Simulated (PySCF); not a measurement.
Structure from NMR data

Molecular formula: C6H11FO2Si. Simulated spectra:

¹H NMR (300 MHz, computed): δ 6.34 (m, 1H), 6.27 (m, 1H), 5.59 (m, 1H), 4.63 (m, 1H), 4.40 (m, 1H), 3.98 (s, 3H), 1.96 (s, 3H).

¹³C{¹H} NMR (computed): δ 180.0 (C), 143.7 (C), 139.9 (CH2), 88.8 (CH), 53.6 (CH3), 27.8 (CH3).

Theory: GIAO PBE0/pcSseg-1 shieldings, GFN2-xTB structure, in PySCF 2.14.0 with density-fitted response routines (relativity neglected, equivalent nuclei averaged, no solvent model, a single conformation).

δ = σ(ref) − σ, references computed at the same level: ¹H (σ = 31.72 ppm) and ¹³C (σ = 186.93 ppm) against TMS.

Q: Choose the structure that fits.
A. C[C@]1([SiH2]F)C[C@@H](OC=O)C1
B. C/C(=C\F)[C@H]1CCO[SiH2]O1
C. CO[C@@]1(C)C[C@]1([SiH3])C(=O)F
D. CC(=O)/C=C(\CCF)[SiH2]O
E. C=C(C)[SiH2][C@@H](F)C(=O)OC

A: E. 

- The formula gives 2 degrees of unsaturation (no ring in the answer).
- 6 carbon signals for 6 carbons: no two carbons are equivalent.
- Carbon types of the structure: 2 × C, 1 × CH, 1 × CH2, 2 × CH3, leaving 2 H on heteroatoms.
- δC 180.0: ester carbonyl carbon; it is a carbonyl in resonance with an O or N lone pair, the region of acids, esters and amides.
- δC 143.7: fully substituted alkene carbon; as expected for a trigonal carbon in a double bond.
- δC 139.9: terminal =CH2 carbon; as expected for a trigonal carbon in a double bond.
- δC 88.8: sp3 CH bonded to F and Si, α to a carbonyl; the inductive effect lowers its shielding.
- δH 6.34, 6.27: hydrogen on a terminal =CH2 carbon; attached to an sp2 carbon and in the plane of the double bond.

The others: C[C@]1([SiH2]F)C[C@@H](OC=O)C1 would give 5 carbon signals, not 6; CO[C@@]1(C)C[C@]1([SiH3])C(=O)F would give 5 signals for carbon-bound and other non-exchanging H, not 7; C/C(=C\F)[C@H]1CCO[SiH2]O1 would give 9 signals for carbon-bound and other non-exchanging H, not 7; CC(=O)/C=C(\CCF)[SiH2]O would give 5 signals for carbon-bound and other non-exchanging H, not 7.

Splittings by ¹⁹F in the carbon and heteronuclear signals aren't shown, as no couplings were computed. Shifts are as computed. Against solution values, carbons near 30 ppm lie about +3 ppm off and those near 130 ppm about +5 ppm. Of 1211 compounds with measured shifts, 218 miss one by over three times the rms of a fit or turn the order of signals round; such compounds aren't used in these exercises. No couplings were computed; multiplicities are counted from neighbouring protons, with m where these are inequivalent, close in shift, in a saturated or five-membered ring or joined by F or P, and br s for small geminal =CH2 splittings.

Cost: 5 timed runs behind this (PBE0/pcSseg-1 NMR shielding; inputs of 21 atoms) took 49 to 99 s of wall time each (median 62 s), on one thread of Arm Neoverse N1 or Arm Neoverse V1 (where recorded). Some hosts were shared with other jobs, which can slow a run.
